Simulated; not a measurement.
Basis sets compared for InCl2(CN) (InCNCl2). The state is a singlet with charge 0. Geometry PBE0-D4/def2-SVP. The program on 4 threads of Arm Neoverse V2 on a shared host; times are rough, and most runs start from earlier orbitals.

```xyz
5

In   -0.4289   -0.2595   -0.3261
Cl    0.1101   -1.6707   -2.0809
Cl   -2.6662    0.1293    0.1261
C     1.0761    0.6478    0.8252
N     1.9089    1.1531    1.4557
```

In the def2 sets In takes a core potential; there is no spin–orbit coupling.

Binding counts from free atoms (In doublet, Cl doublet, C triplet, N quartet) in the same basis, without a counterpoise term.

```
                          level  functions  energy (Eh)  HOMO (eV)  LUMO (eV)  binding per atom (eV)  wall time
                PBE-D4/def2-SVP         90   -1202.6254      -8.00      -3.52                   3.82     0.75 s
               PBE-D4/def2-TZVP        186   -1203.0640      -8.21      -3.70                   3.82      1.6 s
            r2SCAN-D4/def2-TZVP        186   -1203.5020      -8.59      -3.51                   3.66      3.8 s
               PBE0-D4/def2-SVP         90   -1202.6991      -9.48      -2.66                   3.66      1.2 s
PBE0-D4/def2-TZVP (with forces)        186   -1203.1328      -9.65      -2.82                   3.67      3.7 s
```

**Question.** Estimate the rows for PBE-D4/def2-TZVPD, r2SCAN-D4/def2-TZVPD, PBE0-D4/def2-TZVPD.

**Answer.** 
```csv
level,functions,energy (Eh),HOMO (eV),LUMO (eV),binding per atom (eV),wall time
PBE-D4/def2-TZVPD,222,-1203.0654,-8.25,-3.76,3.82,2.5 s
r2SCAN-D4/def2-TZVPD,222,-1203.5029,-8.61,-3.54,3.66,5.5 s
PBE0-D4/def2-TZVPD,222,-1203.1338,-9.67,-2.87,3.67,3.8 s
```
